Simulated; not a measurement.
Cost and result for the atomization energy of `C[SiH](O)[SiH2]O` (13 atoms, 12 bonds).

Cartesian coordinates in Å:
```
C -1.177 -1.641 0.730
Si 0.008 -0.769 -0.409
O -0.818 -0.248 -1.746
Si 0.962 1.189 0.483
O 0.930 2.175 -0.861
H -1.653 -2.477 0.211
H -1.959 -0.963 1.080
H -0.651 -2.041 1.601
H 1.089 -1.724 -0.798
H -0.508 0.586 -2.108
H 0.167 1.799 1.592
H 2.355 1.042 1.000
H 1.256 3.072 -0.775
```

Total charge 0; spin multiplicity 1. All single points use the PBE0-D4/def2-TZVP geometry. It is one conformer, not always the lowest. Program: an electronic-structure code. All runs use 4 threads of a server CPU on a shared host. Times are those of one run each, without the atoms' runs, and a repeat can differ threefold. Electronic energies, without spin–orbit coupling; frozen cores. CCSD(T)/CBS adds CCSD(T) − MP2 in def2-TZVPP to the MP2 limit, and its time is that of the two runs behind it. T1 = 0.012. B3LYP takes the VWN-RPA correlation (the form of Gaussian; ORCA's B3LYP/G).

CCSD(T)/CBS is a level of theory with its own doubt, some kJ/mol a heavy atom from the limit and from the frozen cores, so smaller differences don't rank the functionals.

```csv
level,functions,wall time
PBE-D4/def2-TZVPP (with forces),289,3.2 s
PBE0-D4/def2-TZVPP,289,4.2 s
r2SCAN-D4/def2-TZVPP (with forces),289,6 s
B3LYP-D4/def2-TZVPP (with forces),289,7 s
B2PLYP/def2-TZVPP,289,7.5 s
ωB97X-V/def2-TZVPP,289,11 s
ωB97M-V/def2-TZVPP (with forces),289,16 s
MP2/def2-QZVPP,551,32 s
CCSD(T)/def2-TZVPP,289,4.9 min
CCSD(T)/CBS(def2),–,5.4 min
```

Task: What atomization energy does each give, and how far from CCSD(T)/CBS? (Estimate.)

Result: The calculation gave: 
```
                             level  atomization (kcal/mol)  difference from CCSD(T)/CBS  per bond
   PBE-D4/def2-TZVPP (with forces)                  1117.4                          0.2       0.0
                PBE0-D4/def2-TZVPP                  1102.4                        -14.8      -1.2
r2SCAN-D4/def2-TZVPP (with forces)                  1113.3                         -3.9      -0.3
 B3LYP-D4/def2-TZVPP (with forces)                  1109.8                         -7.4      -0.6
                 B2PLYP/def2-TZVPP                  1098.7                        -18.5      -1.5
                ωB97X-V/def2-TZVPP                  1117.3                          0.1       0.0
  ωB97M-V/def2-TZVPP (with forces)                  1114.7                         -2.5      -0.2
                    MP2/def2-QZVPP                  1117.1                         -0.1       0.0
                CCSD(T)/def2-TZVPP                  1086.0                        -31.2      -2.6
                 CCSD(T)/CBS(def2)                  1117.2                          0.0       0.0
```

From PBE to PBE0 (25 % exact exchange), in def2-TZVPP and without D4, the atomization energy moves by −14.1 kcal/mol: exact exchange takes away binding that semilocal exchange gives to molecules. The D4 term adds +10.5 kcal/mol with B3LYP and +5.5 kcal/mol with PBE0; it sums over pairs of atoms, weighted by their polarisabilities, and B3LYP, whose exchange is more repulsive, gets the larger term. In def2-TZVPP, CCSD(T) changes the Hartree–Fock value by +267.5 kcal/mol (the triples alone add +13.4 kcal/mol) and MP2 changes it by +280.0 kcal/mol; breaking electron pairs costs correlation energy, which Hartree–Fock lacks.

Hardware used for the timed runs behind this: 2 to 4 threads of Arm Neoverse V2 (where recorded). Some machines were shared with other jobs. The program was a development build.
